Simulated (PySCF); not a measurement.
Eu(II) with different ligands

Computed with PySCF 2.14.0, PBE0, def2-SVP on the ligands, density fitting, scalar-relativistic core potentials, no spin-orbit coupling, vacuum. The metal has lcecp-0-SVP with ECP53. Each complex is relaxed within the symmetry of a template of the same shape. Distances are means of the shortest metal–ligand contacts, charges and spins Mulliken's; removal energies are rigid, with the ligand's formal charge and no counterpoise, so too large; for an anion taken off a cation in vacuum most of it is the attraction of opposite charges, and multiply charged cations can part far more cheaply with an electron moved from ligand to metal. lcecp potentials hold a fixed number of 4f electrons in the core, out of states, spins and gaps. Ligands: MeCN acetonitrile.

```json
{"complex": "[Eu(H2CO)]2+", "point group": "C2v", "M–first ligand (Å)": "2.345", "charge on M (e)": "1.75", "removal of one first-named ligand (eV)": "2.62", "strongest infrared band, degenerate modes summed (cm⁻¹)": "1760", "unstable modes (below −25 cm⁻¹)": "0"}
{"complex": "[Eu(H2O)]2+", "point group": "C2v", "M–first ligand (Å)": "2.425", "charge on M (e)": "1.78", "removal of one first-named ligand (eV)": "2.43", "strongest infrared band, degenerate modes summed (cm⁻¹)": "577", "unstable modes (below −25 cm⁻¹)": "0"}
{"complex": "[Eu(HCN)]2+", "point group": "C∞v", "M–first ligand (Å)": "2.515", "charge on M (e)": "1.78", "removal of one first-named ligand (eV)": "2.43", "strongest infrared band, degenerate modes summed (cm⁻¹)": "2242", "unstable modes (below −25 cm⁻¹)": "0"}
{"complex": "[Eu(PH3)]2+", "point group": "C3v", "M–first ligand (Å)": "3.137", "charge on M (e)": "1.65", "removal of one first-named ligand (eV)": "1.98", "strongest infrared band, degenerate modes summed (cm⁻¹)": "–", "unstable modes (below −25 cm⁻¹)": "0"}
{"complex": "[Eu(MeCN)]2+", "point group": "C3v", "M–first ligand (Å)": "2.446", "charge on M (e)": "1.72", "removal of one first-named ligand (eV)": "3.12", "strongest infrared band, degenerate modes summed (cm⁻¹)": "–", "unstable modes (below −25 cm⁻¹)": "0"}
{"complex": "[Eu(NH3)]2+", "point group": "C3v", "M–first ligand (Å)": "2.582", "charge on M (e)": "1.72", "removal of one first-named ligand (eV)": "2.66", "strongest infrared band, degenerate modes summed (cm⁻¹)": "3506", "unstable modes (below −25 cm⁻¹)": "0"}
```

Problem. A further member has point group C∞v, M–first ligand (Å) 2.852, charge on M (e) 1.83, removal of one first-named ligand (eV) 1.05, strongest infrared band, degenerate modes summed (cm⁻¹) 2386, unstable modes (below −25 cm⁻¹) 0. Which complex is it?

Solution. [Eu(CO)]2+. The answer isn't unique; the calculation gave this one.

One start shape was tried for each, so a minimum needn't be the lowest isomer.

Run times: 28 timed runs behind this (inputs of 3 to 7 atoms) needed 0.1 to 38 s of wall time each (median 7.2 s), on 2 threads of various AMD EPYC, Arm Neoverse and Intel Xeon processors. The hosts were shared, so the times are rough.
